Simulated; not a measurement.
Problem. Predict a relaxed structure of Pt(nbd)Cl2 (C7H8Cl2Pt), charge 0, singlet, at PBE-D4/def2-SVP.

Solution. 
Cartesian coordinates in Å:
```
Pt 1.588 0.762 -0.151
C 0.089 0.332 1.343
C -0.442 1.251 0.402
C -1.136 0.395 -0.686
C -1.658 -0.796 0.157
C -0.287 -1.078 0.821
C 0.636 -1.158 -0.420
C 0.106 -0.239 -1.361
H 0.437 0.561 2.360
H -0.585 2.331 0.547
H -1.839 0.924 -1.352
H -2.440 -0.500 0.887
H -2.021 -1.641 -0.464
H -0.206 -1.906 1.546
H 1.362 -1.958 -0.621
H 0.341 -0.188 -2.434
Cl 3.414 0.400 -1.534
Cl 2.641 2.505 0.958
```
Point group C2v (tolerance 0.1 Å). The metal has 6 neighbours: C 2.16 Å, C 2.16 Å, C 2.16 Å, C 2.16 Å, Cl 2.32 Å, Cl 2.32 Å. This is one stationary point.

In the def2 sets Pt takes a core potential; there is no spin–orbit coupling.

The PBE-D4/def2-SVP relaxation behind this (18 atoms in its input) took 14 s of wall time on 4 threads of Intel Xeon 6975P-C. The host was shared with other jobs. The program was a development build.
